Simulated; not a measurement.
Consider the substitution at a C–O bond: `[CH3][Ti-]1([OH])([F])[O]C=CC=[O+]1` + `OB(O)Cl` → `O[B-]1(Cl)OC=CC=[O+]1` + `[CH3][Ti]([OH])([OH])[F]`.

Program: an electronic-structure code. Geometries: PBE0-D4/def2-TZVP. ΔE: electronic, gas phase. CBS: MP2 limit from def2 TZ/QZ plus the TZ coupled-cluster correction, frozen cores. Functionals use def2-TZVPP. B3LYP here is the variant with VWN-RPA as its local correlation; programs differ in this. For Ti outer-core shells are correlated without core-valence functions, which leaves a few kJ/mol of doubt a bond. Scalar relativity is left out up to krypton. One conformer a species, not always the lowest.

`[CH3][Ti-]1([OH])([F])[O]C=CC=[O+]1`:

Cartesian coordinates in Å:
```
C -1.869 -0.163 -1.385
Ti 0.031 0.562 -1.005
O 1.172 0.010 -2.271
F -0.360 2.204 -1.558
O 0.599 1.364 0.731
C 0.895 0.894 1.870
C 0.892 -0.445 2.215
C 0.576 -1.410 1.260
O 0.251 -1.165 0.073
H -2.270 0.347 -2.263
H -2.480 0.089 -0.510
H -1.864 -1.244 -1.530
H 1.467 0.536 -3.018
H 1.180 1.633 2.626
H 1.164 -0.744 3.217
H 0.615 -2.468 1.547
```

`OB(O)Cl`:

Cartesian coordinates in Å:
```
O -0.939 -0.147 -0.617
B 0.162 0.163 0.112
O 0.970 -0.802 0.596
Cl 0.579 1.849 0.458
H -1.436 0.621 -0.907
H 0.664 -1.683 0.358
```

`O[B-]1(Cl)OC=CC=[O+]1`:

Z-matrix (Å, degrees):
```
B
O 1 1.521
Cl 1 1.855 2 106.8
O 1 1.521 2 107.1 3 114.2
O 1 1.383 2 110.0 3 -126.4
C 2 1.270 1 122.0 3 -91.2
C 4 1.271 1 122.0 2 -23.0
H 5 0.957 1 112.6 2 120.3
C 6 1.383 2 123.7 1 -9.3
H 6 1.090 2 115.0 1 173.3
H 7 1.090 4 115.0 1 -173.3
H 9 1.079 6 121.5 2 -179.3
```

`[CH3][Ti]([OH])([OH])[F]`:

Cartesian coordinates in Å:
```
C 0.543 -1.248 0.557
Ti 0.029 0.661 -0.020
O 0.636 0.832 -1.691
O -1.745 0.728 0.088
F 0.854 1.742 1.108
H 1.628 -1.361 0.486
H 0.224 -1.414 1.591
H 0.058 -1.980 -0.093
H 0.250 0.895 -2.565
H -2.477 1.144 0.540
```

```tsv
level	ΔE (kJ/mol)
BLYP-D4	51.9
B3LYP-D4	51.1
r2SCANh-D4	47.8
LC-ωPBE	34.5
HF/def2-TZVPP	64.8
SCS-MP2/def2-TZVPP	49.8
SCS-MP2/def2-QZVPP	49.2
HF/CBS(def2)	65.3
```

**Question.** What does CCSD(T)/CBS give? (An estimate is asked.)

**Answer.** Computed: +51.3 kJ/mol. The listed levels differ from it by 0.6, -0.2, -3.5, -16.8, 13.5, -1.5, -2.1, 14.0 kJ/mol.

**Question.** What do rigid-rotor, harmonic-oscillator terms from PBE0-D4/def2-TZVP frequencies (298.15 K, 1 bar) make of the CCSD(T)/CBS value? (An estimate is asked.)

**Answer.** The calculation gave: ΔZPE = -5.5 kJ/mol, ΔH = +47.4 kJ/mol, ΔS = 11 J/(mol·K), ΔG = +44.0 kJ/mol.

Largest T1 diagnostic among the species: 0.023, so the coupled-cluster value is less sure than usual.

At CCSD(T), def2-SVP lies +19.3 kJ/mol from the extrapolated value and def2-TZVPP +1.0 kJ/mol. In def2-TZVPP, CCSD(T) changes the Hartree–Fock value by −12.5 kJ/mol (the triples alone add −0.9 kJ/mol) and MP2 changes it by −19.9 kJ/mol.

CCSD(T)/CBS has its own doubt, a few kJ/mol and more with outer-core shells, so smaller differences from it don't rank the levels.

Wall times of runs on species here (6 to 16 atoms): BLYP-D4/def2-TZVPP single point (4 runs), 1.8 to 8 s each on 2 to 8 threads, plus one NVIDIA H100 GPU for one of the runs; PBE0-D4/def2-TZVPP single point (4 runs), 2.7 to 10 s each on 2 to 8 threads, plus one NVIDIA H100 GPU for one of the runs; r2SCANh-D4/def2-TZVPP single point (4 runs), 4.1 to 15 s each on 2 to 8 threads, plus one NVIDIA H100 GPU for one of the runs; CCSD(T)/def2-SVP single point (4 runs), 6.5 to 11 s each on 2 to 8 threads, plus one NVIDIA H100 GPU for one of the runs; PBE0-D4/def2-TZVP relaxation (4 runs), 36 to 75 s each on 2 to 8 threads, plus one NVIDIA H100 GPU for one of the runs; PBE0-D4/def2-TZVP vibrational analysis (4 runs), 2.5 to 4 min each on 2 to 8 threads, plus one NVIDIA H100 GPU for one of the runs. They ran on AMD EPYC 7B13 or AMD EPYC 7R13 (where recorded). Some hosts and some GPUs were shared, so the times are rough. The program was a development build.
